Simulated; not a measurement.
Consider the redistribution: `CB(N)O` + `[CH3][GaH][NH]CF` → `NB(O)NCF` + `[CH3][GaH][CH3]`.

Program: an electronic-structure code. Geometries: PBE0-D4/def2-TZVP. ΔE: electronic, gas phase. CBS: MP2 limit from def2 TZ/QZ plus the TZ coupled-cluster correction, frozen cores. This one scheme is used for every species. Functionals use def2-TZVPP. B3LYP here is the variant with VWN-RPA as its local correlation; programs differ in this. For Ga outer-core shells are correlated without core-valence functions, which leaves a few kJ/mol of doubt a bond. Scalar relativity is left out up to krypton. Each species was taken in one conformer, which may not be the lowest.

`CB(N)O`:

Cartesian coordinates in Å:
```
C -0.731 0.785 -0.544
B 0.111 -0.365 0.134
N 1.358 -0.123 0.730
O -0.343 -1.666 0.172
H -1.712 0.885 -0.067
H -0.246 1.763 -0.500
H -0.920 0.561 -1.600
H 1.896 -0.853 1.163
H 1.785 0.784 0.760
H -1.197 -1.772 -0.248
```

`[CH3][GaH][NH]CF`:

```xyz
12

C     1.508   -0.989    0.759
Ga    0.325    0.520    1.161
N    -0.853    1.013   -0.166
C    -1.118    0.267   -1.321
F    -2.099   -0.721   -1.109
H     2.049   -1.322    1.645
H     2.242   -0.700    0.002
H     0.935   -1.829    0.362
H     0.280    1.418    2.440
H    -1.540    1.728    0.016
H    -1.503    0.886   -2.138
H    -0.225   -0.270   -1.651
```

`NB(O)NCF`:

Z-matrix (Å, degrees):
```
C
N 1 1.400
F 1 1.406 2 112.7
H 1 1.092 2 110.5 3 -118.1
H 1 1.092 2 111.4 3 119.0
B 2 1.442 1 123.7 3 76.2
H 2 1.007 1 114.7 3 -85.8
O 6 1.378 2 121.0 1 174.1
N 6 1.409 2 121.0 1 -4.1
H 8 0.957 6 113.7 2 -11.5
H 9 1.003 6 122.9 2 -21.8
H 9 1.004 6 120.5 2 176.6
```

`[CH3][GaH][CH3]`:

Cartesian coordinates in Å:
```
C 1.375 -1.000 -0.289
Ga -0.160 -0.245 0.691
C -1.275 1.152 -0.141
H 1.017 -1.792 -0.956
H 2.118 -1.442 0.377
H 1.858 -0.248 -0.916
H -0.498 -0.760 2.145
H -0.804 2.127 0.023
H -2.277 1.196 0.288
H -1.353 1.012 -1.221
```

| level | ΔE (kJ/mol) | difference from CCSD(T)/CBS |
| --- | --- | --- |
| PBE-D4 | -5.2 | -0.8 |
| PBE0-D4 | -8.7 | -4.3 |
| B3LYP-D4 | -6.5 | -2.1 |
| B2PLYP | -5.7 | -1.3 |
| PBE | -5.6 | -1.2 |
| PBE0 | -9.1 | -4.7 |
| MP2/def2-TZVPP | -5.1 | -0.7 |
| CCSD(T)/def2-TZVPP | -5.3 | -0.9 |
| HF/CBS(def2) | -11.3 | -6.9 |
| MP2/CBS(def2) | -4.3 | 0.1 |
| CCSD(T)/CBS | -4.4 | 0 |

Largest T1 diagnostic among the species: 0.013.

From PBE to PBE0 (25 % exact exchange), in def2-TZVPP and without D4, ΔE moves by −3.5 kJ/mol. In def2-TZVPP, CCSD(T) changes the Hartree–Fock value by +6.5 kJ/mol (the triples alone add +1.3 kJ/mol) and MP2 changes it by +6.7 kJ/mol.

CCSD(T)/CBS has its own doubt, a few kJ/mol and more with outer-core shells, so smaller differences from it don't rank the levels.

Wall times of runs on species here (10 to 12 atoms): PBE-D4/def2-TZVPP single point (4 runs), 1.8 to 3.1 s each on 2 to 4 threads; PBE0-D4/def2-TZVPP single point (4 runs), 1.9 to 3.9 s each on 2 to 4 threads; B3LYP-D4/def2-TZVPP single point (4 runs), 2.9 to 6 s each on 2 to 4 threads; PBE0-D4/def2-TZVP relaxation (4 runs), 26 to 46 s each on 2 to 4 threads; CCSD(T)/def2-TZVPP single point (4 runs), 32 s to 6.5 min each on 2 to 4 threads, plus one NVIDIA H100 GPU for one of the runs; PBE0-D4/def2-TZVP vibrational analysis (3 runs), 84 s to 2.7 min each on 2 to 4 threads. They ran on Arm Neoverse V1 or Intel Xeon 6975P-C (where recorded). Some hosts and some GPUs were shared, and the program was a development build.
